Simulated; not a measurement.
Reactions of Cl2H2HfOSe, SMILES `[OH][Hf]([Cl])([Cl])[SeH]`.

Computed with an electronic-structure code on PBE0-D4/def2-TZVP structures; ΔE is electronic, products minus reactants. CBS: MP2 limit from def2 TZ/QZ plus the TZ coupled-cluster correction, frozen cores. This one scheme is used for every species. Elements past krypton have def2 core potentials. For Hf, Se outer-core shells are correlated without core-valence functions, which leaves a few kJ/mol of doubt a bond. Scalar relativity is left out up to krypton. Each species was taken in one conformer, which may not be the lowest.

Question: Order these by ΔE at CCSD(T)/CBS, lowest first. (Estimate.)
A. `[OH][Hf]([Cl])([Cl])[SeH]` + H₂O → `[OH][Hf]([OH])([Cl])[Cl]` + H₂Se
B. `[OH][Hf]([Cl])([Cl])[SeH]` + HCl → `[OH][Hf]([Cl])([Cl])[Cl]` + H₂Se
C. `[OH][Hf]([Cl])([Cl])[SeH]` + CH₃NH₂ → `C[NH][Hf]([OH])([Cl])[Cl]` + H₂Se
D. `[OH][Hf]([Cl])([Cl])[SeH]` + HCl → `[Cl][Hf]([Cl])([Cl])[SeH]` + H₂O
E. `[OH][Hf]([Cl])([Cl])[SeH]` + H–F → `[OH][Hf]([F])([Cl])[SeH]` + HCl
F. `[OH][Hf]([Cl])([Cl])[SeH]` + H–F → `[OH][Hf]([F])([Cl])[Cl]` + H₂Se
G. `[OH][Hf]([Cl])([Cl])[SeH]` + CH₃OH → `C[O][Hf]([OH])([Cl])[Cl]` + H₂Se

Answer: F (-70.6 kJ/mol), B (-59.2 kJ/mol), G (-46.8 kJ/mol), A (-31.0 kJ/mol), D (-21.5 kJ/mol), E (-12.8 kJ/mol), C (+27.1 kJ/mol).

Largest T1 diagnostic: 0.015, for `[OH][Hf]([F])([Cl])[Cl]`.

Wall times of runs on species here: PBE0-D4/def2-TZVP vibrational analysis (11 runs), 0.8 s to 2.5 min each. They ran on 2 to 4 threads of various AMD EPYC and Arm Neoverse processors (where recorded), plus one NVIDIA H100 GPU for one of the runs. Some shared hosts and GPUs; development build.
